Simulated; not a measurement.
Species: Ac76+. Configuration: [Ne] 3s2 3p1. Method: scalar-relativistic Kohn-Sham, r2SCAN, spin-polarised, spherical densities, finite nucleus; open shells are filled with parallel spins first (spin-orbit coupling, left out, can overturn this in heavy ions); meta-GGA in the generalised Kohn-Sham scheme; Fermi nuclear charge, rms radius 5.6697 fm; computed with a radial shooting solver on a logarithmic mesh with Libxc functionals.

Normalised radial functions P(r) = r R(r), r in bohr:

r,3p up,3p down
0.001831,0.0545,0.0545
0.002272,0.0769,0.0769
0.002797,0.1069,0.1069
0.003472,0.1500,0.1500
0.004309,0.2096,0.2096
0.005305,0.2873,0.2873
0.006584,0.3951,0.3951
0.008171,0.5367,0.5367
0.01006,0.7097,0.7096
0.01249,0.9285,0.9285
0.0155,1.1805,1.1804
0.01923,1.4447,1.4445
0.02368,1.6711,1.6708
0.02939,1.8101,1.8096
0.03648,1.7587,1.7581
0.04491,1.4348,1.4340
0.05574,0.7474,0.7462
0.06917,-0.2715,-0.2731
0.08517,-1.4036,-1.4040
0.1057,-2.4212,-2.4205
0.1312,-2.9156,-2.9147
0.1628,-2.6973,-2.6964
0.2005,-1.9580,-1.9588
0.2488,-1.0578,-1.0598
0.3088,-0.4079,-0.4092
0.3802,-0.1112,-0.1117
0.4718,-0.0178,-0.0179

3p up: eigenvalue -9947.9 eV, 1 radial node at r = 0.0656 bohr, <r> = 0.144 bohr, 90 % of the charge inside 0.214 bohr. 3p down (empty): eigenvalue -9921.7 eV, 1 radial node at r = 0.0656 bohr, <r> = 0.144 bohr, 90 % of the charge inside 0.214 bohr.

Timing: the run behind this took 0.09 s (wall time) on one thread (processor not recorded).
